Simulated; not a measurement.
Problem. The table gives one normalised radial function P(r) = r R(r) of Cf49+ in [Kr] 4d10 4f3 (r in bohr). Calculated with a radial shooting solver on a logarithmic mesh with Libxc functionals: scalar-relativistic Kohn-Sham, r2SCAN, spin-polarised, spherical densities, finite nucleus; open shells are filled with parallel spins first (spin-orbit coupling, left out, can overturn this in heavy ions); meta-GGA in the generalised Kohn-Sham scheme; Fermi nuclear charge, rms radius 5.84 fm (estimated from 0.836 A^(1/3) + 0.57 fm).

| r | P |
|---|---|
| 0.0005131 | 0.2513 |
| 0.0007354 | 0.3156 |
| 0.001054 | 0.3908 |
| 0.001499 | 0.4722 |
| 0.002148 | 0.5567 |
| 0.003079 | 0.6276 |
| 0.004413 | 0.6583 |
| 0.006326 | 0.6077 |
| 0.008995 | 0.4300 |
| 0.01289 | 0.0784 |
| 0.01848 | -0.4168 |
| 0.02649 | -0.8734 |
| 0.03796 | -0.9169 |
| 0.05441 | -0.2006 |
| 0.07737 | 0.9601 |
| 0.1109 | 1.3388 |
| 0.159 | -0.1331 |
| 0.2278 | -2.0323 |
| 0.3266 | -1.9720 |
| 0.4643 | -0.7159 |
| 0.6656 | -0.0817 |
| 0.954 | -0.0020 |

Which n and l does it have? It may be an empty orbital.

Solution. n = 4, l = 0: the number of nodes gives n - l - 1 = 3, the rise at small r (about r^(l+1), flatter next to the nucleus through relativity) gives l, and the extent must fit the shell. The curve is that of 4s down; the table hardly tells the two spins apart. 4s down: eigenvalue -3834.9 eV, 3 radial nodes at r = 0.0137, 0.0580, 0.155 bohr, <r> = 0.276 bohr, 90 % of the charge inside 0.392 bohr.

Timing: the calculation behind this took 0.2 s on one thread (processor not recorded).
